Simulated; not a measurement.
Br8+, configuration [Ar] 3d8 4p1 (not the ground configuration). Method: Dirac Kohn-Sham, LDA (Slater exchange, Perdew-Wang correlation), spin-unpolarised, spherical densities, point nucleus; open shells fill j = l - 1/2 first; computed with a radial shooting solver on a logarithmic mesh with Libxc functionals.

Normalised radial functions P(r) = r R(r) (large component), r in bohr:

r           4p3/2
0.003528   0.0027
0.004521   0.0044
0.005839   0.0071
0.007543   0.0115
0.009744   0.0183
0.01259    0.0290
0.01626    0.0451
0.021      0.0690
0.02713    0.1029
0.03477    0.1469
0.04491    0.2037
0.05801    0.2669
0.07494    0.3233
0.0968     0.3493
0.125      0.3125
0.1615     0.1832
0.2086    -0.0422
0.2674    -0.3053
0.3454    -0.5138
0.4461    -0.5221
0.5763    -0.2517
0.7444     0.2369
0.9616     0.7352
1.242      0.9843
1.605      0.8620
2.056      0.5174
2.656      0.1948
3.431      0.0421
4.432      0.0046

4p3/2 (empty): eigenvalue -118.69 eV, 2 radial nodes at r = 0.200, 0.663 bohr, <r> = 1.39 bohr, 90 % of the charge inside 2.00 bohr.

Run time: the calculation behind this needed 0.1 s of wall time on one thread of Arm Neoverse V2. The host was shared with other jobs, which can slow a run.
